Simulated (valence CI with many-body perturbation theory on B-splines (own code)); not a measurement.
## Level structure of Ds³⁸⁺

Computed by configuration interaction combined with many-body perturbation theory (CI+MBPT): four valence electrons over a frozen Dirac-Fock core [Xe] 4f14, a basis of 9 s, 9 p, 10 d, 8 f, 5 g, 3 h, 1 i functions for each j, with the one-electron correlation potential Σ1, the two-electron term Σ2, the three-electron term Σ3, Breit, model QED; selected CI, second order for the rest (own B-spline code, finite nucleus).

The last digits are not significant, and no measured levels were compared; by estimate large intervals hold to a few tenths of a per cent, small ones and those within an open d or f shell to about a per cent. The list stops below the first excitations out of the core. Only levels of the ground parity were solved; by the run's estimate the other parity begins above the list, which can be wrong where configurations are misplaced.

Levels 1 to 31 of 31, with energies above the lowest level, (5d3/2^4) J=0. "Leading %" is the weight of the configuration and term that name the level; weights of strongly mixed levels are sums over their largest components and can fall short. In the jj column 3d3/2^4 stands for four electrons in 3d with j = 3/2. Lifetimes count E1, E2, E3, M1 and M2 decay at the calculated energies, and are blank where another channel may lead or the interval is too uncertain; long ones can be off by a factor of two.

| No. | Configuration | Term | J | E (eV) | Leading % | Second component | Lifetime | Leading jj |
| --- | --- | --- | --- | --- | --- | --- | --- | --- |
| 1 | 5d⁴ | ³P | 0 | 0.00 | 61 | 23 % 5d⁴ ⁵D |  | 5d3/2^4 (99 %) |
| 2 | 5d⁴ | ⁵D | 1 | 32.79 | 54 | 46 % 5d⁴ ³P | 2.31 μs | 5d3/2^3 5d5/2 (99 %) |
| 3 | 5d⁴ | ³F | 4 | 36.89 | 27 | 26 % 5d⁴ ¹G |  | 5d3/2^3 5d5/2 (99 %) |
| 4 | 5d⁴ | ⁵D | 2 | 37.77 | 25 | 20 % 5d⁴ ¹D | 409 μs | 5d3/2^3 5d5/2 (98 %) |
| 5 | 5d⁴ | ³F | 3 | 38.69 | 31 | 20 % 5d⁴ ³G |  | 5d3/2^3 5d5/2 (98 %) |
| 6 | 5d⁴ | ⁵D | 2 | 68.27 | 60 | 14 % 5d⁴ ³P | 1.39 μs | 5d3/2^2 5d5/2^2 (98 %) |
| 7 | 5d⁴ | ⁵D | 0 | 68.43 | 68 | 24 % 5d⁴ ¹S | 1.05 μs | 5d3/2^2 5d5/2^2 (99 %) |
| 8 | 5d⁴ | ³H | 4 | 69.63 | 40 | 32 % 5d⁴ ⁵D | 2.29 μs | 5d3/2^2 5d5/2^2 (99 %) |
| 9 | 5d⁴ | ⁵D | 3 | 69.96 | 48 | 27 % 5d⁴ ³G | 2.30 μs | 5d3/2^2 5d5/2^2 (98 %) |
| 10 | 5d⁴ | ³H | 5 | 71.42 | 66 | 34 % 5d⁴ ³G | 4.72 μs | 5d3/2^2 5d5/2^2 (100 %) |
| 11 | 5d⁴ | ¹I | 6 | 72.65 | 56 | 44 % 5d⁴ ³H | 2.54 ms | 5d3/2^2 5d5/2^2 (100 %) |
| 12 | 5d⁴ | ³D | 1 | 72.75 | 46 | 38 % 5d⁴ ³P | 2.54 μs | 5d3/2^2 5d5/2^2 (99 %) |
| 13 | 5d⁴ | ³F | 3 | 73.61 | 45 | 23 % 5d⁴ ³G | 3.67 μs | 5d3/2^2 5d5/2^2 (99 %) |
| 14 | 5d⁴ | ³G | 4 | 74.21 | 51 | 41 % 5d⁴ ¹G | 11.4 μs | 5d3/2^2 5d5/2^2 (99 %) |
| 15 | 5d⁴ | ³F | 2 | 74.50 | 34 | 29 % 5d⁴ ³P | 7.47 μs | 5d3/2^2 5d5/2^2 (99 %) |
| 16 | 5d⁴ | ³F | 2 | 78.39 | 54 | 28 % 5d⁴ ³P | 2.21 μs | 5d3/2^2 5d5/2^2 (99 %) |
| 17 | 5d⁴ | ³F | 4 | 79.87 | 64 | 31 % 5d⁴ ¹G | 8.04 μs | 5d3/2^2 5d5/2^2 (99 %) |
| 18 | 5d⁴ | ¹D | 2 | 83.83 | 51 | 23 % 5d⁴ ³P | 36.4 μs | 5d3/2^2 5d5/2^2 (98 %) |
| 19 | 5d⁴ | ¹S | 0 | 89.13 | 56 | 43 % 5d⁴ ³P | 8.62 μs | 5d3/2^2 5d5/2^2 (96 %) |
| 20 | 5d⁴ | ⁵D | 4 | 105.29 | 43 | 23 % 5d⁴ ³H | 1.16 μs | 5d3/2 5d5/2^3 (99 %) |
| 21 | 5d⁴ | ³F | 3 | 105.52 | 39 | 37 % 5d⁴ ⁵D | 1.04 μs | 5d3/2 5d5/2^3 (99 %) |
| 22 | 5d⁴ | ³D | 1 | 107.06 | 43 | 30 % 5d⁴ ³P | 864 ns | 5d3/2 5d5/2^3 (99 %) |
| 23 | 5d⁴ | ³G | 5 | 107.89 | 66 | 34 % 5d⁴ ³H | 2.06 μs | 5d3/2 5d5/2^3 (100 %) |
| 24 | 5d⁴ | ³H | 6 | 108.25 | 56 | 44 % 5d⁴ ¹I | 2.50 μs | 5d3/2 5d5/2^3 (100 %) |
| 25 | 5d⁴ | ³F | 2 | 110.06 | 45 | 36 % 5d⁴ ³P | 1.37 μs | 5d3/2 5d5/2^3 (98 %) |
| 26 | 5d⁴ | ³D | 3 | 110.76 | 36 | 28 % 5d⁴ ¹F | 1.79 μs | 5d3/2 5d5/2^3 (99 %) |
| 27 | 5d⁴ | ¹S | 0 | 112.84 | 66 | 29 % 5d⁴ ³P | 2.28 μs | 5d3/2 5d5/2^3 (95 %) |
| 28 | 5d⁴ | ³P | 1 | 114.92 | 86 | 11 % 5d⁴ ³D | 1.51 μs | 5d3/2 5d5/2^3 (99 %) |
| 29 | 5d⁴ | ³F | 3 | 115.17 | 62 | 34 % 5d⁴ ¹F | 2.07 μs | 5d3/2 5d5/2^3 (100 %) |
| 30 | 5d⁴ | ¹G | 4 | 115.51 | 61 | 25 % 5d⁴ ³F | 2.02 μs | 5d3/2 5d5/2^3 (99 %) |
| 31 | 5d⁴ | ¹D | 2 | 116.28 | 52 | 27 % 5d⁴ ³P | 2.13 μs | 5d3/2 5d5/2^3 (97 %) |

The ionisation energy to 5d³ ²D3/2 of the next ion comes out as 1371.4 eV (NIST: 1369 ± 4 eV (theoretical)). All 31 levels together are meant to be complete up to 126.12 eV.

Run time: the run behind this took 2.6 min of wall time on one thread of AMD EPYC 7B13 (Zen 3). The host was shared, so the time is rough.
